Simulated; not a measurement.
H₃O₄Si (`[O][Si](O)(O)O`) radical. The species carries charge 0 and has multiplicity 2.

Z-matrix (Å, degrees):
```
Si
O 1 1.631
O 1 1.622 2 116.6
O 1 1.656 2 102.2 3 -116.3
O 1 1.624 2 108.2 3 120.2
H 2 0.959 1 117.6 3 62.0
H 3 0.959 1 116.9 2 106.3
H 5 0.958 1 118.2 2 48.3
```

Task: List the harmonic frequencies (cm⁻¹, unscaled) at PBE0-D4/def2-TZVP. (Best estimate.)

Result: Computed: 134, 219, 233, 295, 320, 338, 348, 381, 768, 816, 822, 831, 905, 1002, 1024, 3916, 3925, 3932.

Task: Is this a minimum?

Result: Yes, all 18 modes are real.

Task: Give the ideal-gas thermochemistry at 298.15 K and 1 bar (rigid rotor, harmonic oscillator; point group C1, symmetry number 1).

Result: Zero-point energy 120.9 kJ/mol; H(298) − E = 141.4 kJ/mol; entropy 338.7 J/(mol·K), of which translation 165.7, rotation 108.6, vibration 58.7, electronic 5.8; G(298) − E = 40.4 kJ/mol.

Task: And at 400, 500, 600, 800 and 1000 K?

Result: 
| T (K) | H − E (kJ/mol) | S (J/mol/K) | G − E (kJ/mol) |
| --- | --- | --- | --- |
| 400 | 153.0 | 372.0 | 4.2 |
| 500 | 165.6 | 400.2 | -34.5 |
| 600 | 179.1 | 424.7 | -75.8 |
| 800 | 207.6 | 465.7 | -164.9 |
| 1000 | 237.5 | 499.1 | -261.5 |

Wall-clock times of runs on this molecule (8 atoms): PBE0-D4/def2-TZVP vibrational analysis, 57 s; PBE0-D4/def2-TZVP relaxation, 64 s. They ran on 4 threads of Intel Xeon 6975P-C. The hosts were shared, so the times are rough. The program was a development build.
